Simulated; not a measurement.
CHGeNO, SMILES `[C-]#[N+][Ge][OH]` (charge 0, multiplicity 3).

Cartesian coordinates (Å):
SMILES: [C-]#[N+][Ge][OH]
```xyz
5

C      2.5214     0.0065    -0.4050
N      1.3757     0.2573    -0.2908
Ge    -0.3571     0.8659    -0.1088
O     -1.6053    -0.4266    -0.2790
H     -1.9347    -0.7032     0.5872
```
Charge 0, spin multiplicity 3. For a triplet, the (2e,2o) active space holds a single configuration with both orbitals singly occupied, so the CASSCF reference is the ROHF one.

Question: Give the CASSCF energy, the corrected energy and the weight of the reference for frozen-core fic-MRCISD+Q@CASSCF(2e,2o)/cc-pVTZ // B3LYP-D3(BJ)/def2-TZVP.

Answer: 
```
Property                        Result
-----------------------  -------------
CASSCF energy            -2243.1642 Ha
corrected energy         -2243.8772 Ha
weight of the reference          0.866
```
